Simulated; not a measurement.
`CO[SiH](F)N=C=O` + H₂Se → `CO[SiH](F)[SeH]` + `N=C=O`  (ligand exchange at the Si–N bond)

Calculated with an electronic-structure code (gas phase, PBE0-D4/def2-TZVP geometries, no zero-point term in ΔE). CBS: MP2 limit from def2 TZ/QZ plus the TZ coupled-cluster correction, frozen cores. This one scheme is used for every species. Functionals use def2-TZVPP. B3LYP here is the variant with VWN-RPA as its local correlation; programs differ in this. HSE06 is defined as in plane-wave codes. For Se outer-core shells are correlated without core-valence functions, which leaves a few kJ/mol of doubt a bond. Scalar relativity is left out up to krypton. One conformer a species, not always the lowest.

`CO[SiH](F)N=C=O`:

Cartesian coordinates in Å:
```
C 1.014 -1.430 -0.698
O 1.085 -0.022 -0.805
Si -0.079 1.039 -0.474
F -1.267 0.930 -1.524
N -0.755 0.705 1.051
C -1.437 0.847 2.022
O -2.080 0.950 2.985
H 0.612 -1.732 0.273
H 2.025 -1.826 -0.800
H 0.388 -1.848 -1.491
H 0.493 2.387 -0.539
```

H₂Se:

Z-matrix (Å, degrees):
```
Se
H 1 1.467
H 1 1.467 2 91.2
```

`CO[SiH](F)[SeH]`:

Z-matrix (Å, degrees):
```
C
O 1 1.412
H 1 1.094 2 111.3
H 1 1.094 2 111.1 3 121.4
H 1 1.090 2 107.8 3 -119.6
Si 2 1.621 1 126.2 3 -51.4
Se 6 2.264 2 112.7 1 55.0
F 6 1.586 2 104.4 1 176.0
H 6 1.479 2 113.4 1 -65.9
H 7 1.470 6 91.9 2 51.8
```

`N=C=O`:

```xyz
4

N     0.079   -0.107    0.754
C    -0.298   -0.019   -0.390
O    -0.786    0.021   -1.443
H     1.005    0.106    1.079
```

| level | ΔE (kJ/mol) | difference from CCSD(T)/CBS |
| --- | --- | --- |
| B3LYP-D4 | 50.2 | 3.7 |
| HSE06-D4 | 41.0 | -5.5 |
| CAM-B3LYP-D4 | 56.5 | 10.0 |
| PBE-QIDH | 47.6 | 1.1 |
| revPBE | 35.0 | -11.5 |
| BLYP | 47.8 | 1.3 |
| PBE0 | 42.2 | -4.3 |
| r2SCANh | 45.8 | -0.7 |
| CAM-B3LYP | 57.7 | 11.2 |
| LC-ωPBE | 48.3 | 1.8 |
| RPA@PBE/def2-TZVPP | 51.4 | 4.9 |
| CCSD/def2-SVP | 63.1 | 16.6 |
| CCSD(T)/def2-SVP | 59.9 | 13.4 |
| CCSD(T)/def2-TZVPP | 51.6 | 5.1 |
| HF/CBS(def2) | 72.4 | 25.9 |
| CCSD/CBS(def2) | 50.3 | 3.8 |
| CCSD(T)/CBS | 46.5 | 0 |

Task: What do rigid-rotor, harmonic-oscillator terms from PBE0-D4/def2-TZVP frequencies (298.15 K, 1 bar) make of the CCSD(T)/CBS value? (Estimate.)

Result: Computed: ΔZPE = +4.8 kJ/mol, ΔH = +50.2 kJ/mol, ΔS = -9 J/(mol·K), ΔG = +53.0 kJ/mol. Modes under 50 cm⁻¹ make the entropy rough.

Largest T1 diagnostic among the species: 0.018.

From r2SCAN to r2SCAN0 (25 % exact exchange), in def2-TZVPP and without D4, ΔE moves by +4.1 kJ/mol. At CCSD(T), def2-SVP lies +13.4 kJ/mol from the extrapolated value and def2-TZVPP +5.1 kJ/mol. Leaving LDA and LC-ωPBE aside and taking each functional with its dispersion term where it has one, the values, not all of them listed here, spread over 23.0 kJ/mol, from PBE-D4 to BHLYP-D4. LDA lies +3.6 kJ/mol from PBE without D4.

CCSD(T)/CBS has its own doubt, a few kJ/mol and more with outer-core shells, so smaller differences from it don't rank the levels.

Wall-clock times of runs on species here (3 to 11 atoms): PBE-D4/def2-TZVPP single point (4 runs), 0.8 to 12 s each on 2 to 4 threads, plus one NVIDIA H100 GPU for one of the runs; LC-wPBE/def2-TZVPP single point (3 runs), 0.72 to 5.5 s each on 2 to 4 threads, plus one NVIDIA H100 GPU for one of the runs; CCSD(T)/def2-SVP single point (4 runs), 0.51 to 11 s each on 2 to 4 threads, plus one NVIDIA H100 GPU for one of the runs; PBE0-D4/def2-TZVP vibrational analysis (4 runs), 4.5 s to 2 min each on 2 to 4 threads, plus one NVIDIA H100 GPU for one of the runs. They ran on AMD EPYC 7R13 or Intel Xeon Platinum 8488C (where recorded). Some hosts and some GPUs were shared, so the times are rough. The program was a development build.
